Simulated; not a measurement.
`CC[O][Al]([F])[F]`. The species carries charge 0 and has multiplicity 1.

```xyz
11

C     0.307   -1.348   -0.223
C     0.890   -0.184    0.546
O    -0.036    0.857    0.735
Al   -1.162    1.684   -0.164
F    -2.110    2.796    0.570
F    -1.367    1.452   -1.774
H     1.047   -2.145   -0.332
H    -0.005   -1.039   -1.224
H    -0.559   -1.761    0.301
H     1.775    0.204    0.027
H     1.219   -0.515    1.537
```

Task: List the harmonic frequencies (cm⁻¹, unscaled) at PBE0-D4/def2-TZVP. (An estimate is asked.)

Result: the program gave: 22, 73, 90, 225, 250, 280, 302, 452, 621, 808, 851, 935, 962, 1113, 1179, 1230, 1317, 1392, 1416, 1480, 1490, 1520, 3027, 3043, 3065, 3123, 3126.

Task: Is this a minimum?

Result: Yes, all 27 modes are real.

Task: Give the ideal-gas thermochemistry at 298.15 K and 1 bar (rigid rotor, harmonic oscillator; point group C1, symmetry number 1).

Result: Zero-point energy 199.7 kJ/mol; H(298) − E = 222.9 kJ/mol; entropy 378.7 J/(mol·K), of which translation 167.5, rotation 115.9, vibration 95.4; G(298) − E = 110.0 kJ/mol. Modes under 100 cm⁻¹ are hindered rotations or soft bends, so the harmonic entropy is rough.

Wall times of runs on this molecule (11 atoms): PBE0-D4/def2-TZVP relaxation, 42 s; PBE0-D4/def2-TZVP vibrational analysis, 2.4 min. They ran on 4 threads of Arm Neoverse V2. The hosts were shared, so the times are rough. The program was a development build.
